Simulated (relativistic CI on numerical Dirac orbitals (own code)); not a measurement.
**Lr78+: computed level list**

Computed by Dirac-Coulomb-Breit CI, KLI orbitals optimised for each configuration, QED by a radiative potential, unscaled Slater integrals (own radial code, finite nucleus).

Configurations in the expansion (outside the closed core [Ne]): 3s²3p⁶3d⁷, 3s²3p⁵3d⁸, 3s²3p⁴3d⁹, 3s3p⁶3d⁸, 3p⁶3d⁹, 3s3p⁵3d⁹, 3s²3p⁶3d⁶4s, 3s²3p⁶3d⁶4p, 3s²3p⁴3d⁸4s, 3s²3p⁶3d⁶4d, 3s²3p⁵3d⁷4s, 3s²3p⁶3d⁶4f, 3s²3p⁴3d⁸4p, 3s²3p⁶3d⁵4s², 3s²3p⁴3d⁸4d, 3s²3p⁵3d⁷4p, 3s3p⁵3d⁸4s, 3s²3p⁶3d⁵4s4p, 3s²3p⁵3d⁷4d, 3s3p⁵3d⁸4p, 3s²3p⁶3d⁵4s4d, 3s²3p⁶3d⁶5s, 3s²3p⁵3d⁷4f, 3s3p⁶3d⁷4s, 3s²3p⁵3d⁶4s², 3s²3p⁶3d⁶5p, 3s3p⁵3d⁸4d, 3s²3p⁶3d⁶5d, 3p⁶3d⁸4s, 3s²3p⁶3d⁶5f, 3s3p⁶3d⁷4p, 3p⁶3d⁸4p, 3s3p⁶3d⁶4s², 3s²3p⁵3d⁷5s. Levels of other configurations are missing.

```tsv
No.	Configuration	Term	J	E (eV)	%	Lifetime (s)	jj configuration (%)
41	3s²3p⁵3d⁸	²D°	3/2	1277.09	55	1.60e-13	3p3/2^3 3d3/2^3 3d5/2^5 (99)
42	3s²3p⁵3d⁸	²F°	5/2	1282.66	74	1.63e-13	3p3/2^3 3d3/2^3 3d5/2^5 (100)
43	3s²3p⁵3d⁸	²P°	1/2	1285.84	67	1.77e-13	3p3/2^3 3d3/2^3 3d5/2^5 (99)
44	3s²3p⁵3d⁸	⁴D°	3/2	1559.33	29	1.84e-13	3p3/2^3 3d3/2^2 3d5/2^6 (100)
45	3s²3p⁵3d⁸	²G°	7/2	1570.89	37	1.81e-13	3p3/2^3 3d3/2^2 3d5/2^6 (99)
46	3s²3p⁵3d⁸	⁴D°	1/2	1571.83	64	1.71e-13	3p3/2^3 3d3/2^2 3d5/2^6 (100)
47	3s²3p⁵3d⁸	²D°	5/2	1572.13	28	1.76e-13	3p3/2^3 3d3/2^2 3d5/2^6 (99)
48	3s²3p⁵3d⁸	²P°	3/2	1612.17	47	1.80e-13	3p3/2^3 3d3/2^2 3d5/2^6 (99)
49	3s²3p⁴3d⁹	²F	7/2	1782.20	50	1.38e-13	3p3/2^2 3d5/2^5 (100)
50	3s²3p⁴3d⁹	⁴F	9/2	1784.71	68	1.25e-13	3p3/2^2 3d5/2^5 (100)
51	3s²3p⁴3d⁹	²P	1/2	1800.74	70	1.11e-13	3p3/2^2 3d5/2^5 (100)
52	3s²3p⁴3d⁹	²D	5/2	1829.87	70	1.27e-13	3p3/2^2 3d5/2^5 (100)
53	3s²3p⁴3d⁹	²P	3/2	1841.10	47	7.35e-14	3p3/2^2 3d5/2^5 (100)
54	3s²3p⁴3d⁹	²D	5/2	1847.15	51	6.31e-14	3p3/2^2 3d5/2^5 (99)
55	3s²3p⁴3d⁹	⁴P	3/2	2134.83	29	8.81e-14	3p3/2^2 3d3/2^3 3d5/2^6 (100)
56	3s²3p⁴3d⁹	²F	7/2	2145.58	37	8.87e-14	3p3/2^2 3d3/2^3 3d5/2^6 (100)
57	3s²3p⁴3d⁹	⁴P	1/2	2147.97	57	8.42e-14	3p3/2^2 3d3/2^3 3d5/2^6 (100)
58	3s²3p⁴3d⁹	²F	5/2	2148.61	34	8.59e-14	3p3/2^2 3d3/2^3 3d5/2^6 (99)
59	3s²3p⁴3d⁹	²D	3/2	2180.65	72	8.41e-14	3p3/2^2 3d3/2^3 3d5/2^6 (100)
60	3s²3p⁵3d⁸	⁴D°	7/2	2636.64	44	1.11e-14	3p1/2 3p3/2^4 3d5/2^4 (100)
61	3s²3p⁵3d⁸	²G°	9/2	2649.89	45	1.03e-14	3p1/2 3p3/2^4 3d5/2^4 (100)
62	3s²3p⁵3d⁸	²P°	3/2	2654.88	31	1.09e-14	3p1/2 3p3/2^4 3d5/2^4 (100)
63	3s²3p⁵3d⁸	²F°	5/2	2662.12	39	1.05e-14	3p1/2 3p3/2^4 3d5/2^4 (100)
64	3s²3p⁵3d⁸	²P°	1/2	2694.24	68	1.07e-14	3p1/2 3p3/2^4 3d5/2^4 (100)
65	3s²3p⁵3d⁸	⁴G°	7/2	2939.07	48	2.21e-14	3p1/2 3p3/2^4 3d3/2^3 3d5/2^5 (100)
66	3s²3p⁵3d⁸	⁴F°	5/2	2941.17	25	2.15e-14	3p1/2 3p3/2^4 3d3/2^3 3d5/2^5 (100)
67	3s²3p⁵3d⁸	⁴D°	3/2	2950.11	40	2.21e-14	3p1/2 3p3/2^4 3d3/2^3 3d5/2^5 (100)
68	3s²3p⁵3d⁸	⁴P°	1/2	2955.23	50	2.25e-14	3p1/2 3p3/2^4 3d3/2^3 3d5/2^5 (100)
69	3s²3p⁵3d⁸	²H°	9/2	2958.96	61	2.29e-14	3p1/2 3p3/2^4 3d3/2^3 3d5/2^5 (100)
70	3s²3p⁵3d⁸	²D°	5/2	2997.53	30	9.39e-15	3p1/2 3p3/2^4 3d3/2^3 3d5/2^5 (100)
71	3s²3p⁵3d⁸	²F°	7/2	3005.56	53	9.20e-15	3p1/2 3p3/2^4 3d3/2^3 3d5/2^5 (100)
72	3s²3p⁵3d⁸	²P°	3/2	3013.63	37	9.25e-15	3p1/2 3p3/2^4 3d3/2^3 3d5/2^5 (100)
73	3s3p⁶3d⁸	⁴F	9/2	3025.66	84	9.82e-15	3s 3d5/2^4 (100)
74	3s3p⁶3d⁸	²D	5/2	3048.14	46	9.86e-15	3s 3d5/2^4 (100)
75	3s3p⁶3d⁸	²F	7/2	3055.88	55	9.98e-15	3s 3d5/2^4 (99)
76	3s3p⁶3d⁸	²D	3/2	3064.08	50	9.96e-15	3s 3d5/2^4 (99)
77	3s3p⁶3d⁸	²S	1/2	3089.11	56	9.91e-15	3s 3d5/2^4 (99)
78	3s²3p⁵3d⁸	⁴G°	5/2	3251.40	46	7.28e-14	3p1/2 3p3/2^4 3d3/2^2 3d5/2^6 (100)
79	3s²3p⁵3d⁸	²P°	1/2	3318.33	57	2.17e-14	3p1/2 3p3/2^4 3d3/2^2 3d5/2^6 (100)
80	3s²3p⁵3d⁸	²D°	3/2	3318.85	45	1.12e-14	3p1/2 3p3/2^4 3d3/2^2 3d5/2^6 (100)
81	3s3p⁶3d⁸	⁴F	7/2	3357.08	74	1.10e-14	3s 3d3/2^3 3d5/2^5 (98)
82	3s3p⁶3d⁸	⁴F	5/2	3361.22	66	1.01e-14	3s 3d3/2^3 3d5/2^5 (100)
83	3s3p⁶3d⁸	⁴P	3/2	3373.27	82	1.01e-14	3s 3d3/2^3 3d5/2^5 (100)
84	3s3p⁶3d⁸	²G	9/2	3377.74	80	1.22e-14	3s 3d3/2^3 3d5/2^5 (95)
85	3s3p⁶3d⁸	²F	5/2	3380.97	47	1.18e-14	3s 3d3/2^3 3d5/2^5 (96)
86	3s3p⁶3d⁸	²G	7/2	3391.89	76	1.08e-14	3s 3d3/2^3 3d5/2^5 (98)
87	3s3p⁶3d⁸	²P	3/2	3394.55	58	1.20e-14	3s 3d3/2^3 3d5/2^5 (95)
88	3s3p⁶3d⁸	²P	1/2	3402.61	63	1.17e-14	3s 3d3/2^3 3d5/2^5 (96)
89	3s²3p⁴3d⁹	⁴D	7/2	3512.91	46	1.02e-14	3p1/2 3p3/2^3 3d5/2^5 (99)
90	3s²3p⁴3d⁹	²G	9/2	3537.50	65	8.23e-15	3p1/2 3p3/2^3 3d5/2^5 (95)
91	3s²3p⁴3d⁹	²P	3/2	3538.51	43	9.24e-15	3p1/2 3p3/2^3 3d5/2^5 (97)
92	3s²3p⁴3d⁹	²F	5/2	3543.45	46	9.26e-15	3p1/2 3p3/2^3 3d5/2^5 (99)
93	3s²3p⁴3d⁹	²D	5/2	3561.05	47	8.58e-15	3p1/2 3p3/2^3 3d5/2^5 (97)
94	3s²3p⁴3d⁹	²F	7/2	3578.54	72	8.10e-15	3p1/2 3p3/2^3 3d5/2^5 (96)
95	3s²3p⁴3d⁹	²D	3/2	3587.56	55	8.72e-15	3p1/2 3p3/2^3 3d5/2^5 (97)
96	3s²3p⁴3d⁹	²P	1/2	3590.09	47	8.44e-15	3p1/2 3p3/2^3 3d5/2^5 (96)
97	3s²3p⁶3d⁶4s	⁴F	9/2	3634.48	43	8.09e-12	3d5/2^2 4s (100)
98	3s²3p⁶3d⁶4s	²F	7/2	3639.91	32	3.57e-12	3d5/2^2 4s (100)
99	3s²3p⁶3d⁶4s	⁴P	5/2	3649.46	35	5.70e-12	3d5/2^2 4s (99)
100	3s²3p⁶3d⁶4s	²D	3/2	3652.58	33	4.04e-12	3d5/2^2 4s (100)
101	3s²3p⁶3d⁶4s	⁴P	1/2	3683.43	40	3.47e-12	3d5/2^2 4s (99)
102	3s3p⁶3d⁸	⁴F	3/2	3693.32	61	1.11e-14	3s 3d3/2^2 3d5/2^6 (98)
103	3s3p⁶3d⁸	²F	5/2	3700.87	37	1.43e-14	3s 3d3/2^2 3d5/2^6 (93)
104	3s3p⁶3d⁸	²S	1/2	3737.79	42	1.24e-14	3s 3d3/2^2 3d5/2^6 (95)
105	3s²3p⁶3d⁶4p	⁴D°	7/2	3803.15	27	8.63e-12	3d5/2^2 4p1/2 (100)
106	3s²3p⁶3d⁶4p	²G°	9/2	3805.03	25	7.86e-12	3d5/2^2 4p1/2 (100)
107	3s²3p⁶3d⁶4p	⁴P°	3/2	3817.40	23	6.25e-12	3d5/2^2 4p1/2 (99)
108	3s²3p⁶3d⁶4p	²D°	5/2	3818.46	25	8.11e-12	3d5/2^2 4p1/2 (99)
109	3s²3p⁴3d⁹	⁴F	3/2	3840.95	43	1.71e-14	3p1/2 3p3/2^3 3d3/2^3 3d5/2^6 (99)
110	3s²3p⁴3d⁹	⁴D	1/2	3843.48	78	1.95e-14	3p1/2 3p3/2^3 3d3/2^3 3d5/2^6 (100)
```

Energies count from the lowest computed level; ° marks odd parity; lifetimes are radiative, by E1, M1, E2, M2 decay to levels of this space only. Filled j subshells are mostly left out of the jj labels.

The mean weight of the leading LS term, summed over parents, in these 70 levels is 50 %, and that of the leading jj configuration (from the same eigenvectors) 99 %, so jj coupling describes them better and the LS labels are nominal.

At this charge energies of transitions that change n are usually good to better than 1 %, and those within a shell (Δn = 0) to a few per cent.

LS names give the leading component of a level, which can be under half, so a name can repeat, a term be missing and a line seem to break the LS rules.

Cost: the run behind this took 9.8 s on one thread (processor not recorded).
